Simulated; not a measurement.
A set of 12 reactions (redistribution), with CCSD(T)/CBS values in kJ/mol:

```
                                                                                         reaction      ΔE
                        `O[SiH2]O[SiH](F)F` + `O[CH2][GeH3]` → `OC[SiH](F)F` + `O[SiH2][O][GeH3]`    92.2
                                         `[SH][Zn][Cl]` + `CC(C)BS` → `[SH][Zn][SH]` + `CC(C)BCl`    32.8
           `[NH2][GeH]([F])[SiH3]` + `O[Si](F)(F)F` → `[NH2][GeH]([OH])[F]` + `F[Si](F)(F)[SiH3]`    88.6
                                `[GeH3][SeH]` + `B[NH][GaH][F]` → `[F][GaH][SeH]` + `B[NH][GeH3]`   -10.2
              `[NH2][AlH][SiH](F)[SiH3]` + `[Cl][GaH2]` → `F[SiH]([SiH3])Cl` + `[NH2][AlH][GaH2]`     5.7
        `[CH3][Cd][CH3]` + `[OH][Zr]([OH])([F])[F]` → `[CH3][Cd][OH]` + `[CH3][Zr]([OH])([F])[F]`   131.5
                 `[OH][Hf]([Cl])([Cl])[Cl]` + `CNB(F)F` → `C[NH][Hf]([OH])([Cl])[Cl]` + `FB(F)Cl`   133.9
                              `[BH2][Zn][CH2]C` + `C[SiH](F)CF` → `C[CH2][Zn][F]` + `BC[SiH](C)F`  -262.2
                             `S[SiH2][SiH2]CCl` + `C[BH][SbH2]` → `ClC[SiH2][SbH2]` + `CB[SiH2]S`    -9.2
`[CH3][SnH]([F])[SiH2]F` + `[OH][Ga]([OH])[SH]` → `[OH][Ga]([SH])[SiH2]F` + `[CH3][SnH]([OH])[F]`    25.9
                            `CC(C)(C)[O][Ge][Cl]` + `C[Si]O` → `[CH3][Ge][Cl]` + `CC(C)(C)O[Si]O`   -46.0
                        `O[Si](O)(F)O[SiH3]` + `B[SiH2]C=O` → `B[Si](O)(O)F` + `O=C[SiH2]O[SiH3]`    30.9
```

Program: an electronic-structure code. Geometries: PBE0-D4/def2-TZVP. ΔE: electronic, gas phase. CBS: MP2 limit from def2 TZ/QZ plus the TZ coupled-cluster correction, frozen cores. This one scheme is used for every species. DFT in def2-TZVPP. B3LYP here is the variant with VWN-RPA as its local correlation; programs differ in this. def2 core potentials past Kr. For Cd, Ga, Ge, Hf, Sb, Se, Sn, Zr outer-core shells are correlated without core-valence functions, which leaves a few kJ/mol of doubt a bond. Scalar relativity is left out up to krypton. Each species was taken in one conformer, which may not be the lowest.

Give the mean, mean absolute and largest difference (level minus CCSD(T)/CBS, kJ/mol) for: r2SCAN-D4, PBE0-D4, B3LYP-D4, ωB97X-V, ωB97M-V, B2PLYP, PBE0, HF/def2-TZVPP, CCSD(T)/def2-TZVPP, HF/def2-QZVPP, MP2/def2-QZVPP, SCS-MP2/def2-QZVPP, HF/CBS(def2), CCSD/CBS(def2). (An estimate is asked.)

The calculation gave: 
```csv
level,mean,mean absolute,largest
r2SCAN-D4,0.5,2.3,7.9
PBE0-D4,0.8,3.3,9.6
B3LYP-D4,0.4,3.1,10.3
ωB97X-V,-0.2,3.8,11.6
ωB97M-V,-0.2,3.0,9.6
B2PLYP,0.7,2.3,5.2
PBE0,1.1,3.7,11.7
HF/def2-TZVPP,4.8,7.1,19.9
CCSD(T)/def2-TZVPP,1.2,3.0,8.1
HF/def2-QZVPP,4.2,6.5,20.1
MP2/def2-QZVPP,-0.7,3.3,-14.8
SCS-MP2/def2-QZVPP,-0.6,2.1,-5.1
HF/CBS(def2),4.2,6.5,20.1
CCSD/CBS(def2),0.5,1.4,-3.7
```

The largest T1 diagnostic in the set is 0.017, for `[OH][Zr]([OH])([F])[F]` (customary mark 0.02).

CCSD(T)/CBS is a level of theory with its own doubt, and the functionals carry their triple-zeta basis error, so these figures describe this set and don't rank the functionals.

Wall times of runs on species here (4 to 17 atoms): PBE0-D4/def2-TZVPP single point (48 runs), 0.6 to 13 s each on 2 to 4 threads, plus one NVIDIA H100 GPU for 3 of the runs; r2SCAN-D4/def2-TZVPP single point (48 runs), 1.2 to 18 s each on 2 to 4 threads, plus one NVIDIA H100 GPU for 3 of the runs; B97M-V/def2-TZVPP single point (36 runs), 1.6 to 32 s each on 2 to 4 threads, plus one NVIDIA H100 GPU for 3 of the runs; wB97M-V/def2-TZVPP single point (48 runs), 2.2 to 19 s each on 2 to 4 threads, plus one NVIDIA H100 GPU for 3 of the runs; PBE0-D4/def2-TZVP relaxation (48 runs), 2.7 s to 3.8 min each on 2 to 4 threads, plus one NVIDIA H100 GPU for 5 of the runs; PBE0-D4/def2-TZVP vibrational analysis (35 runs), 6 s to 3.7 min each on 2 to 4 threads, plus one NVIDIA H100 GPU for 3 of the runs. They ran on various AMD EPYC, Arm Neoverse and Intel Xeon processors (where recorded). Some hosts and some GPUs were shared, and the program was a development build.
